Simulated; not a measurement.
Gas-phase electronic energies from the program, PBE0-D4/def2-TZVP geometries. CCSD(T)/CBS is the MP2 limit (def2-TZVPP, def2-QZVPP) plus CCSD(T) − MP2 in def2-TZVPP, frozen cores. This one scheme is used for every species. DFT in def2-TZVPP. Each species was taken in one conformer, which may not be the lowest.

Consider the ligand exchange at the Si–O bond: `CO[Si](O)(F)Cl` + HCl → `CO[Si](F)(Cl)Cl` + H₂O.

| level | ΔE (kcal/mol) |
| --- | --- |
| B97M-V | 3.7 |
| BHLYP-D4 | 4.6 |
| PBE | 2.3 |
| BHLYP | 5.7 |
| MP2/def2-SVP | 3.8 |
| SCS-MP2/def2-TZVPP | 4.3 |
| CCSD(T)/def2-TZVPP | 4.6 |
| MP2/def2-QZVPP | 2.5 |

(1) What does CCSD(T)/CBS give? (Estimate.)

Largest T1 diagnostic among the species: 0.011.

Answers

(1) The program gave: +3.2 kcal/mol. The listed levels differ from it by 0.5, 1.4, -0.9, 2.5, 0.6, 1.1, 1.4, -0.7 kcal/mol.

At CCSD(T), def2-SVP lies +1.0 kcal/mol from the extrapolated value and def2-TZVPP +1.4 kcal/mol. Leaving LDA and LC-ωPBE aside and taking each functional with its dispersion term where it has one, the values, not all of them listed here, spread over 3.8 kcal/mol, from revPBE-D4 to CAM-B3LYP-D4. LDA lies +1.4 kcal/mol from PBE without D4. In def2-TZVPP, CCSD(T) changes the Hartree–Fock value by −2.3 kcal/mol (the triples alone add −0.6 kcal/mol) and MP2 changes it by −3.6 kcal/mol.

CCSD(T)/CBS has its own doubt, a few kJ/mol and more with outer-core shells, so smaller differences from it don't rank the levels.

Wall times of runs on species here (2 to 10 atoms): revPBE-D4/def2-TZVPP single point (4 runs), 0.2 to 2.3 s each on 2 to 4 threads; PBE0-D4/def2-TZVPP single point (4 runs), 0.2 to 3.6 s each on 2 to 4 threads; LC-wPBE/def2-TZVPP single point, 2.9 s on 4 threads; PBE0-D4/def2-TZVP vibrational analysis (4 runs), 0.8 s to 3.1 min each on 2 to 4 threads. The processor was Arm Neoverse V1 (where recorded). Some hosts were shared with other jobs. The program was a development build.
